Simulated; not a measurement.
Hf+, configuration [Xe] 4f14 6s2 7s1 (not the ground configuration). Calculated with a radial shooting solver on a logarithmic mesh with Libxc functionals: scalar-relativistic Kohn-Sham, PW91, spin-polarised, spherical densities, point nucleus; open shells are filled with parallel spins first (spin-orbit coupling, left out, can overturn this in heavy ions).

Local quantities along the radius. ELF = 1/(1 + alpha^2) is the electron localisation function; alpha = (tau - tau_W)/tau_unif compares the Pauli kinetic energy density with that of the uniform gas (summed over spins). tau is taken from the large components.

```
   r/bohr * ELF (the largest magnitude, 1, reaches the edge; | marks zero)
 0.001338 |                                                      *
 0.001843 |                                                      *
 0.002559 |                                                      *
 0.003552 |                                                      *
 0.004931 |                                                      *
  0.00679 |                                                      *
 0.009426 |                                                     *
  0.01309 |                                                 *
  0.01816 |                                  *
  0.02502 |                  *
  0.03473 |                      *
  0.04821 |                                     *
  0.06692 |                                      *
  0.09216 |                     *
   0.1279 |                        *
   0.1776 |                                       *
   0.2465 |                      *
   0.3395 |                   *
   0.4713 |                                      *
   0.6542 |                            *
   0.9082 |                   *
    1.261 |                             *
    1.736 |                 *
     2.41 |          *
    3.346 |                      *
    4.645 | *
    6.396 |                                                   *
    8.879 |                                                      *
    12.33 |                                                      *
```

On this mesh the ELF has minima near r = 0.030, 0.11, 0.29, 0.91, 2.1, 4.6 bohr, which separate the shells, and maxima near 0.057 (0.74), 0.18 (0.73), 0.47 (0.71), 1.3 (0.55), 2.8 (0.42).

Cost: the run behind this took 0.44 s on one thread (processor not recorded).
